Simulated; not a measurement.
The same group exchange along the group B, Al, In.

Isolated molecules relaxed with PBE0-D4/def2-TZVP; ΔE leaves out vibrations. CBS: MP2 limit from def2 TZ/QZ plus the TZ coupled-cluster correction, frozen cores. This one scheme is used for every species. Functionals use def2-TZVPP. B3LYP here is the variant with VWN-RPA as its local correlation; programs differ in this. def2 core potentials past Kr. For In outer-core shells are correlated without core-valence functions, which leaves a few kJ/mol of doubt a bond. Each species was taken in one conformer, which may not be the lowest.

```
                                                                  reaction  B3LYP-D4 (kcal/mol)  B2PLYP (kcal/mol)  CCSD(T)/CBS(def2) (kcal/mol)
                     `COB(O)O[SiH3]` + `N=CO` → `N=C(O)[SiH3]` + `COB(O)O`                 21.2               21.6                          21.1
`C[O][Al]([OH])[O][SiH3]` + `N=CO` → `N=C(O)[SiH3]` + `C[O][Al]([OH])[OH]`                 29.0               29.6                          28.6
`C[O][In]([OH])[O][SiH3]` + `N=CO` → `N=C(O)[SiH3]` + `C[O][In]([OH])[OH]`                 26.9               27.3                          27.4
```

Largest T1 diagnostic: 0.017, for `C[O][In]([OH])[OH]`.

Wall-clock times of runs on species here: PBE0-D4/def2-TZVP vibrational analysis (5 runs), 23 s to 1.9 min each. They ran on 2 to 4 threads of various AMD EPYC, Arm Neoverse and Intel Xeon processors, plus one NVIDIA H100 GPU for one of the runs. Shared hosts and GPUs; development build.
